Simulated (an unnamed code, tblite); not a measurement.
Spin states of Si2C2 (the lowest singlet isomer of a short search), each relaxed with PBE-D4/def2-TZVP in the unnamed code. Electronic energies in the gas phase.

The xTB rows come from tblite. B3LYP takes the VWN-RPA correlation. Correlated methods freeze 12 core orbitals. In CCSD on the charge 0 quintet the largest single amplitude is 0.20, so its Hartree–Fock determinant may place the open shell otherwise than the density functionals do. The structure comes from a short search, and lower isomers may exist.

Singlet geometry (D2h within 0.1 Å):

```xyz
4

Si    1.1594    0.7690   -0.9724
Si   -1.1591   -0.7681    0.9735
C    -0.5018    0.4684   -0.2278
C     0.5015   -0.4693    0.2268
```

Triplet geometry (C2h within 0.1 Å):

```
atom   x (Å)   y (Å)   z (Å)
 Si1   0.147   0.059   1.830
 Si2  -0.146  -0.059  -1.830
  C3   0.166   0.633  -0.177
  C4  -0.166  -0.633   0.177
```

Quintet geometry (Cs within 0.1 Å):

```xyz
4

Si   -1.541   -0.342   -0.979
Si    1.175   -0.180    1.427
C     0.199   -0.403   -0.198
C     0.167    0.926   -0.250
```

⟨S²⟩: triplet 2.02 at PBE0-D4/def2-TZVP (pure 2.00), quintet 6.04 at PBE0-D4/def2-TZVP (pure 6.00).

Run but left out: HF/def2-TZVP, HF/def2-TZVPP, PBE-QIDH/def2-TZVP, MP2/def2-TZVP, MP2/def2-TZVPP (quintet: ⟨S²⟩ 6.16 to 6.34, where a pure state has 6.00).

Only these spin states were relaxed. The quintet has other bonds than the singlet, so the gap mixes isomer and spin.

| level | triplet − singlet (kJ/mol) | quintet − singlet (kJ/mol) | lowest of these | remarks |
| --- | --- | --- | --- | --- |
| GFN1-xTB | 197.8 | 560.9 | singlet | – |
| GFN2-xTB | 140.1 | 416.4 | singlet | – |
| PBE0-D4/def2-TZVP | 165.2 | 466.4 | singlet | – |
| ωB97M-V/def2-TZVP | 198.2 | 533.2 | singlet | – |
| RPA@PBE/def2-TZVP | 166.0 | 461.6 | singlet | – |
| CCSD/def2-TZVPP | 191.5 | 485.8 | singlet | large T1 (0.068) (quintet), spin-contaminated (⟨S²⟩ 6.34) (quintet) |

Problem. Estimate the rows for LDA (SPW92)/def2-TZVP, PBE-D4/def2-TZVP, r2SCAN-D4/def2-TZVP, r2SCANh-D4/def2-TZVP, B3LYP-D4/def2-TZVP, CCSD(T)/def2-TZVPP.

Solution. 
```csv
level,triplet − singlet (kJ/mol),quintet − singlet (kJ/mol),lowest of these,remarks
LDA (SPW92)/def2-TZVP,162.5,476.0,singlet,–
PBE-D4/def2-TZVP,146.6,439.3,singlet,–
r2SCAN-D4/def2-TZVP,147.0,436.9,singlet,–
r2SCANh-D4/def2-TZVP,152.5,444.1,singlet,–
B3LYP-D4/def2-TZVP,163.4,469.6,singlet,–
CCSD(T)/def2-TZVPP,185.6,488.9,singlet,"large T1 (0.068) (quintet), spin-contaminated (⟨S²⟩ 6.34) (quintet)"
```

The xTB methods have no spin-polarisation term.

Timing (inputs of 4 atoms), wall time on Arm Neoverse V2: B3LYP-D4/def2-TZVP single point in the unnamed code (3 runs), 0.8 to 1.6 s each on 4 threads; PBE0-D4/def2-TZVP single point in the unnamed code (3 runs), 0.75 to 1.6 s each on 4 threads; r2SCANh-D4/def2-TZVP single point in the unnamed code (3 runs), 1.6 to 3 s each on 4 threads; wB97M-V/def2-TZVP single point in the unnamed code (3 runs), 2.9 to 13 s each on 4 threads; PBE-D4/def2-TZVP relaxation in the unnamed code (3 runs), 1.5 to 17 s each on 4 threads. The times give a sense of scale, and aren't a controlled comparison. The hosts were shared, and the unnamed code was a development build.
